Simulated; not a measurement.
Relaxation path of [SiBr2]+ (intended: bonds Si1–Br2, Si1–Br3) (positions of Si1 and Br2 exchanged). Calculation: PBE0/def2-TZVP, unrestricted.

```xyz
3

Si     0.9572    -1.4441    -0.4842
Br     0.0000     0.0000     0.9685
Br    -0.9572     1.4441    -0.4842
```
Charge +1, spin multiplicity 2.

Energy above the end point at the optimiser's evaluations (trial steps that it rejected included):

```
evaluation | kcal/mol
        1 | ############################## 18.81
        2 | #################### 12.68
        4 | ########### 7.10
        5 | #### 2.38
        6 | ### 1.61
        7 | # 0.56
        9 |  0.02
       10 |  0.01
       11 |  0.00
       12 |  0.00
       14 |  0.00
       15 |  0.00
```

Distances along the way (Å):

| evaluation | Br2–Br3 | Si1–Br3 |
|---|---|---|
| 1 | 2.26 | 3.47 |
| 3 | 2.56 | 4.06 |
| 6 | 3.29 | 4.60 |
| 9 | 3.72 | 5.39 |
| 12 | 3.69 | 5.50 |
| 15 | 3.70 | 5.53 |

Outcome: it ends as a complex of BrSi + Br (closest contact Br2···Br3 3.7 Å, total charge +1); very flat minimum (lowest mode 13 cm⁻¹; its symmetry is not resolved) (Cs). Which piece holds the charge and spin is not read from the run. Distances between the pieces and their soft modes are only loosely converged. Another start of this set ends 46.9 kcal/mol lower at this level (the intended structure, bonds Si1–Br2, Si1–Br3; C2v). <S²> = 0.75.
